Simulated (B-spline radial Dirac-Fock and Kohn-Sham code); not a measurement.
# 1s emission of Pa³⁺

System: protactinium as Pa³⁺, configuration 1s2 2s2 2p6 3s2 3p6 3d10 4s2 4p6 4d10 4f14 5s2 5p6 5d10 5f2 6s2 6p6.

Model: independent-particle rates on relativistic LDA orbitals of the hole state (multipoles up to L = 3, Coulomb Auger matrix elements, transition energies from Dirac-Fock). Program: an atomic code on a B-spline grid.

```
 line  multipole  energy (eV)  rate (s⁻¹)  share (%)
 K-L1         M1      91479.4    1.40e+14      0.106
  Kα2         E1      92280.4    3.94e+16       29.8
  Kα1         E1      95863.1    6.35e+16       48.1
 K-M1         M1     107221.5    4.47e+13     0.0338
  Kβ3         E1     107582.6    7.19e+15       5.44
  Kβ1         E1     108413.0    1.42e+16       10.7
Kβ5''         E2     108983.3    2.49e+14      0.189
 Kβ5'         E2     109150.4    2.87e+14      0.217
Kβ2''         E1     111364.5    1.79e+15       1.35
 Kβ2'         E1     111581.6    3.64e+15       2.76
 K-N4         E2     111842.0    7.26e+13     0.0550
 K-N5         E2     111882.0    8.37e+13     0.0634
 K-O2         E1     112345.7    4.25e+14      0.321
 K-O3         E1     112395.6    8.61e+14      0.652
 K-P2         E1     112567.2    7.86e+13     0.0595
 K-P3         E1     112576.0    1.54e+14      0.117
```

The listed lines hold 100.0 % of the radiative rate. The radiative width is 86.9 eV in the length form and 89.0 eV in the velocity form; the two differ because the transition energies are not eigenvalue differences of the potential that gave the orbitals. Kα2/Kα1 is 0.620 and Kβ/Kα is 0.283.

Values without a named source are computed, but for edge energies of neutral atoms, which are taken from tables.
